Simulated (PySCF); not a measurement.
Isomers of C7H10O, one GFN2-xTB conformer each. Single-point energies are computed at PBE0/pcSseg-1 (PySCF, gas phase, no added dispersion term), electronic only.

```csv
SMILES,GFN2-xTB relative energy (kJ/mol)
C=COC=C1CCC1,222.0
O=C(C1CC1)C1CC1,181.4
CO[C@@H]1C=C[C@H]2C[C@H]21,178.4
C=CC(=O)C(=C)CC,235.4
O=C1C[C@@H]2CC[C@H]1C2,0.0
```

Conformers: `[CH2:1]=[CH:2][O:3][CH:4]=[C:5]1[CH2:6][CH2:7][CH2:8]1` with C1–C2–O3–C4 180°, C2–O3–C4–C5 180°; `[O:1]=[C:2]([CH:3]1[CH2:4][CH2:5]1)[CH:6]1[CH2:7][CH2:8]1` with O1–C2–C3–C4 27°, O1–C2–C6–C7 -34°; `[CH3:1][O:2][C@@H:3]1[CH:4]=[CH:5][C@H:6]2[CH2:7][C@@H:8]12` with C1–O2–C3–C4 -164°; `[CH2:1]=[CH:2][C:3](=[O:4])[C:5](=[CH2:6])[CH2:7][CH3:8]` with C1–C2–C3–O4 -10°, C2–C3–C5–C6 -38°, C3–C5–C7–C8 -74°.

Question: What does PBE0/pcSseg-1 give for the same structures?

Answer: 
```
                    SMILES  PBE0/pcSseg-1 E (Eh)  PBE0/pcSseg-1 (kJ/mol)  GFN2-xTB (kJ/mol)  point group
    O=C1C[C@@H]2CC[C@H]1C2            -347.54012                     0.0                0.0           C1
           O=C(C1CC1)C1CC1            -347.48720                   138.9              181.4            –
           C=CC(=O)C(=C)CC            -347.48659                   140.5              235.4           C1
CO[C@@H]1C=C[C@H]2C[C@H]21            -347.46767                   190.2              178.4           C1
              C=COC=C1CCC1            -347.44698                   244.5              222.0           Cs
```

Both levels put the same isomer lowest; measured from each level's own lowest isomer, the values differ by up to 94.9 kJ/mol (C=CC(=O)C(=C)CC: 235.4 against 140.5). As drawn, the lowest has a C=O bond, which the highest lacks; the highest has a four-membered ring and a C=C bond outside aromatic rings, which the lowest lacks. Neighbours about 10 kJ/mol apart or less (O=C(C1CC1)C1CC1 and C=CC(=O)C(=C)CC) can change places with a better method, another conformer or zero-point energy.

Question: Which frontier levels, dipoles and rotational constants go with these structures?

Answer: 
```tsv
SMILES	HOMO (eV, PBE0/pcSseg-1)	LUMO (eV)	dipole (D)	A, B, C (MHz)
O=C1C[C@@H]2CC[C@H]1C2	-6.87	-0.30	3.23	3486, 2139, 1925
O=C(C1CC1)C1CC1	-7.22	-0.45	2.73	5567, 1190, 1155
C=CC(=O)C(=C)CC	-7.41	-2.00	2.54	3344, 1382, 1183
CO[C@@H]1C=C[C@H]2C[C@H]21	-6.96	0.26	1.41	4243, 1644, 1337
C=COC=C1CCC1	-5.97	0.37	1.32	8163, 880.9, 807.1
```

Timing: 5 timed runs behind this (PBE0/pcSseg-1 NMR shielding; inputs of 18 atoms) took 25 to 55 s of wall time each (median 38 s), on one thread of Arm Neoverse N1 or Arm Neoverse V2 (where recorded). Some hosts were shared with other jobs, which can slow a run.
